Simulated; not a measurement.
Calculated with an electronic-structure code (gas phase, PBE0-D4/def2-TZVP geometries, no zero-point term in ΔE). CCSD(T)/CBS is the MP2 limit (def2-TZVPP, def2-QZVPP) plus CCSD(T) − MP2 in def2-TZVPP, frozen cores. Functionals use def2-TZVPP. B3LYP here is the variant with VWN-RPA as its local correlation; programs differ in this. For Ge outer-core shells are correlated without core-valence functions, which leaves a few kJ/mol of doubt a bond. Scalar relativity is left out up to krypton. One conformer a species, not always the lowest.

`[SiH3][C](=S)[GeH3]` + `[GeH3][SiH2][GeH2][SiH2][GeH3]` → `[SiH3][GeH2][SiH2][GeH2][SiH2][GeH3]` + `S=[CH][GeH3]`  (formal exchange of groups at the Si–C bond)

`[SiH3][C](=S)[GeH3]`:

```xyz
10

Si   -0.604   -1.278    0.959
C    -0.574    0.395    0.082
S    -1.867    1.353    0.256
Ge    0.944    1.033   -1.012
H    -1.823   -2.011    0.538
H     0.603   -2.079    0.618
H    -0.633   -1.035    2.423
H     0.407    1.372   -2.409
H     2.037   -0.045   -1.111
H     1.510    2.294   -0.345
```

`[GeH3][SiH2][GeH2][SiH2][GeH3]`:

Cartesian coordinates in Å:
```
Ge 2.440 0.804 -0.743
Si 1.429 -1.331 -0.461
Ge -0.014 -1.290 1.433
Si -1.437 0.611 1.261
Ge -2.424 0.677 -0.902
H 3.256 1.176 0.506
H 3.375 0.828 -1.963
H 1.353 1.875 -0.941
H 0.622 -1.652 -1.670
H 2.480 -2.375 -0.308
H -0.862 -2.575 1.485
H 0.821 -1.218 2.726
H -0.620 1.840 1.462
H -2.498 0.579 2.304
H -3.353 1.892 -1.062
H -1.326 0.759 -1.976
H -3.243 -0.601 -1.151
```

`[SiH3][GeH2][SiH2][GeH2][SiH2][GeH3]`:

Cartesian coordinates in Å:
```
Si -0.923 0.781 2.457
Ge -2.310 -0.330 0.873
Si -1.113 -1.795 -0.576
Ge -0.097 -0.578 -2.352
Si 1.197 1.214 -1.470
Ge 2.697 0.364 0.169
H 0.036 1.690 1.775
H -0.158 -0.219 3.246
H -1.763 1.587 3.383
H -3.372 -1.137 1.648
H -3.060 0.716 0.025
H -0.058 -2.503 0.201
H -2.044 -2.817 -1.131
H 0.810 -1.511 -3.177
H -1.193 -0.033 -3.288
H 1.964 1.896 -2.548
H 0.281 2.208 -0.847
H 3.769 -0.509 -0.508
H 3.399 1.492 0.943
H 1.938 -0.517 1.177
```

`S=[CH][GeH3]`:

Cartesian coordinates in Å:
```
S -0.219 1.354 1.982
C 0.025 1.051 0.423
Ge -0.004 -0.742 -0.375
H 0.222 1.887 -0.256
H -1.088 -0.778 -1.466
H 1.359 -1.010 -1.035
H -0.295 -1.763 0.728
```

Q: Is it downhill or uphill in electronic energy at CCSD(T)/CBS, and by how much? (Best estimate.)

A: the program gave: Downhill: ΔE = -27.0 kJ/mol.

Q: What do these levels give: PBE-D4, r2SCAN-D4, ωB97M-V, B3LYP, MP2/def2-QZVPP, CCSD/CBS(def2)? (An estimate is asked.)

A: the program gave: PBE-D4 -33.1, r2SCAN-D4 -29.1, ωB97M-V -26.7, B3LYP -25.0, MP2/def2-QZVPP -22.5, CCSD/CBS(def2) -27.4 kJ/mol.

Largest T1 diagnostic among the species: 0.014.

The D4 term adds −3.6 kJ/mol with B3LYP and −2.8 kJ/mol with PBE0; it sums over pairs of atoms, weighted by their polarisabilities, and B3LYP, whose exchange is more repulsive, gets the larger term.

Wall times of runs on species here (7 to 20 atoms): PBE-D4/def2-TZVPP single point (4 runs), 2.4 to 3.4 s each on 2 to 6 threads, plus one NVIDIA H100 GPU for 2 of the runs; r2SCAN-D4/def2-TZVPP single point (4 runs), 2.4 to 7 s each on 2 to 6 threads, plus one NVIDIA H100 GPU for 2 of the runs; B97M-V/def2-TZVPP single point (3 runs), 2.8 to 11 s each on 2 to 6 threads, plus one NVIDIA H100 GPU for 2 of the runs; MP2/def2-QZVPP single point (4 runs), 7 to 29 s each on 2 to 6 threads, plus one NVIDIA H100 GPU for 2 of the runs; PBE0-D4/def2-TZVP relaxation (4 runs), 17 to 96 s each on 2 to 6 threads, plus one NVIDIA H100 GPU for 2 of the runs; PBE0-D4/def2-TZVP vibrational analysis, 1.7 min on 2 threads. The processor was Arm Neoverse V1 (where recorded). Some hosts and some GPUs were shared, and the program was a development build.
